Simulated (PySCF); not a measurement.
Isomers of C10H13B, mass 144.111 u with the commonest isotopes. Method: PBE0-D3(BJ)/def2-SVP geometry optimisation, gas phase in PySCF 2.14.0. One conformer each, none proved a minimum here; rigid rotors.

Question: Order these by dipole moment, smallest first.
A. `CB(C)C1=C[C@H]2C=C[C@@H]1C=C2`
B. `[CH2:1]=[CH:2][C:3]1=[C:4]([CH2:5][CH3:6])[CH:7]=[CH:8][CH:9]=[CH:10][BH:11]1` with C1–C2–C3–C4 -152°, C3–C4–C5–C6 -92°
C. `[CH3:1][B:2]([CH3:3])[C:4]1=[CH:5]/[CH:6]=[CH:7]\[CH:8]=[CH:9]/[CH:10]=[CH:11]\1` with C4–C5–C6–C7 -56°, C6–C7–C8–C9 54°, C8–C9–C10–C11 -55°, B2–C4–C11–C10 -121°

Answer: C (0.47 D), A (0.72 D), B (2.16 D).

Question: Order these by radius of gyration √(Σ m r²/M), largest first.
A. `[CH2:1]=[CH:2][C:3]1=[C:4]([CH2:5][CH3:6])[CH:7]=[CH:8][CH:9]=[CH:10][BH:11]1` with C1–C2–C3–C4 -152°, C3–C4–C5–C6 -92°
B. `[C@H]12C=C[C@@H](C=C2B(C)C)C=C1`
C. `[BH:1]1[CH2:2][CH2:3][CH2:4][C@H:5]1[c:6]1[cH:7][cH:8][cH:9][cH:10][cH:11]1` with C4–C5–C6–C7 -114°, C5–B1–C2–C3 11°, B1–C2–C3–C4 -30°, C2–C3–C4–C5 39°, C3–C4–C5–C6 -165°

Answer: C (2.550 Å), A (2.438 Å), B (2.278 Å).

Question: Order these by rotational constant C, smallest first.
A. `C1[C@H]2C=C[C@@H](C=1B(C)C)C=C2`
B. `[BH:1]1[CH2:2][CH2:3][CH2:4][C@H:5]1[c:6]1[cH:7][cH:8][cH:9][cH:10][cH:11]1` with C4–C5–C6–C7 -114°, C5–B1–C2–C3 11°, B1–C2–C3–C4 -30°, C2–C3–C4–C5 39°, C3–C4–C5–C6 -165°
C. `[CH3:1][B:2]([CH3:3])[C:4]1=[CH:5]/[CH:6]=[CH:7]\[CH:8]=[CH:9]/[CH:10]=[CH:11]\1` with C4–C5–C6–C7 -56°, C6–C7–C8–C9 54°, C8–C9–C10–C11 -55°, B2–C4–C11–C10 -121°
D. `[CH2:1]=[CH:2][C:3]1=[C:4]([CH2:5][CH3:6])[CH:7]=[CH:8][CH:9]=[CH:10][BH:11]1` with C1–C2–C3–C4 -152°, C3–C4–C5–C6 -92°

Answer: B (578.2 MHz), D (605.6 MHz), C (623.5 MHz), A (769.0 MHz).

```
                       SMILES  point group  Ia (u·Å²)  Ib (u·Å²)  Ic (u·Å²)      κ  μa (D)  μb (D)  μc (D)
          C=CC1=C(CC)C=CC=CB1           C1     370.99     507.59     834.53   0.03    0.21    2.12    0.31
CB(C)C1=C[C@H]2C=C[C@@H]1C=C2           Cs     245.37     593.55     657.17  -0.87    0.66    0.29    0.00
          B1CCC[C@H]1c1ccccc1           C1     165.50     834.26     874.10  -0.98    0.68    0.09    0.34
      CB(C)C1=C/C=C\C=C/C=C\1           C1     273.21     642.33     810.51  -0.73    0.40    0.25    0.01
```

Cost: 4 timed runs behind this (PBE0-D3(BJ)/def2-SVP geometry optimisation; inputs of 24 atoms) took 1.7 to 12 min of wall time each, on one thread of various Arm Neoverse and Intel Xeon processors (where recorded). Some hosts were shared, so the times are rough.
